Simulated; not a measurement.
Reactions of `O[SiH](S)[GeH3]`.

Computed with an electronic-structure code on PBE0-D4/def2-TZVP structures; ΔE is electronic, products minus reactants. CCSD(T)/CBS adds triple-zeta CCSD(T) − MP2 to the extrapolated MP2 energy (def2 sets, frozen cores). This one scheme is used for every species. Functionals use def2-TZVPP. For Ge outer-core shells are correlated without core-valence functions, which leaves a few kJ/mol of doubt a bond. Scalar relativity is left out up to krypton. Each species was taken in one conformer, which may not be the lowest.

| reaction | CCSD(T)/CBS(def2) (kJ/mol) |
| --- | --- |
| `O[SiH](S)[GeH3]` → `O[SiH2]S` + `[GeH2]` | 177 |
| `O[SiH](S)[GeH3]` + H–F → `F[SiH](S)[GeH3]` + H₂O | ? |
| `O[SiH](S)[GeH3]` + HCl → `O[SiH](Cl)[GeH3]` + H₂S | ? |
| `O[SiH](S)[GeH3]` + H₂ → `O[SiH2]S` + GeH₄ | ? |
| `O[SiH](S)[GeH3]` + HCl → `O[SiH](S)Cl` + GeH₄ | -99 |
| `O[SiH](S)[GeH3]` + CH₃OH → `CO[SiH](O)S` + GeH₄ | -105 |
| `O[SiH](S)[GeH3]` + H₂ → `O[SiH2][GeH3]` + H₂S | 48 |
| `O[SiH](S)[GeH3]` + PH₃ → `O[SiH](P)S` + GeH₄ | -16 |
| `O[SiH](S)[GeH3]` + `C=N` → `C=[N][GeH3]` + `O[SiH2]S` | 10 |
| `O[SiH](S)[GeH3]` + SiH₄ → `O[SiH]([SiH3])[GeH3]` + H₂S | 67 |

Task: Fill in the missing values. (Best estimate.)

Result: Computed: `O[SiH](S)[GeH3]` + H–F → `F[SiH](S)[GeH3]` + H₂O: -44.9 kJ/mol; `O[SiH](S)[GeH3]` + HCl → `O[SiH](Cl)[GeH3]` + H₂S: -43.4 kJ/mol; `O[SiH](S)[GeH3]` + H₂ → `O[SiH2]S` + GeH₄: -12.4 kJ/mol.

Largest T1 diagnostic: 0.013, for PH₃.

Wall-clock times of runs on species here (2 to 12 atoms): PBE0-D4/def2-TZVPP single point (21 runs), 0.05 to 7 s each on 2 to 4 threads; PBE0-D4/def2-TZVP vibrational analysis (16 runs), 0.15 s to 3.3 min each on 2 threads. They ran on various AMD EPYC, Arm Neoverse and Intel Xeon processors (where recorded). Some hosts were shared, so the times are rough. The program was a development build.
